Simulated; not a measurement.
Molecule: C$_{4}$H$_{11}$NSi (charge 0, singlet). SMILES: C=CCN(C)[SiH3]
Geometry from a B3LYP-D3(BJ)/def2-TZVP optimisation:
```
N
C 1 1.4543
H 2 1.0906 1 110.11
H 2 1.0929 3 107.86 1 121.02
H 2 1.0993 3 108.02 4 116.09
C 1 1.4590 2 114.24 3 175.90
H 6 1.0943 1 108.30 2 171.26
H 6 1.0998 7 106.80 1 119.78
C 6 1.5021 7 108.78 8 117.94
C 9 1.3257 6 124.64 7 -118.10
H 10 1.0825 9 121.86 6 179.51
H 10 1.0846 11 116.84 9 179.65
H 9 1.0865 10 120.14 11 -1.30
Si 1 1.7217 2 120.66 3 -26.52
H 14 1.4816 1 107.94 2 164.31
H 14 1.4817 15 111.10 7 145.29
H 14 1.4922 15 107.40 16 116.90
```
Charge 0, spin multiplicity 1.

Quantity: atomisation energy (electronic, to ground-state atoms), in kcal/mol. Correlated levels leave the core frozen unless marked. Open shells are spin-unrestricted. Spin-orbit coupling is left out. No relativistic terms. The coupled-cluster limit lacks core correlation, which all-electron functionals hold. CBS(X,Y): correlation extrapolated as X^-3; Hartree-Fock from the larger set.

| level | program | atomisation energy (kcal/mol) |
|---|---|---|
| B3LYP/def2-TZVPD | unnamed code | 1523.7 |
| PBE0-D4/def2-TZVP | unnamed code + dftd4 | 1537.8 |

Task: Predict the CCSD(T)/CBS(cc-pV(T+d)Z,cc-pV(Q+d)Z) result.

Result: 1533.1 kcal/mol, so PBE0-D4/def2-TZVP differs from it by 4.7 kcal/mol.
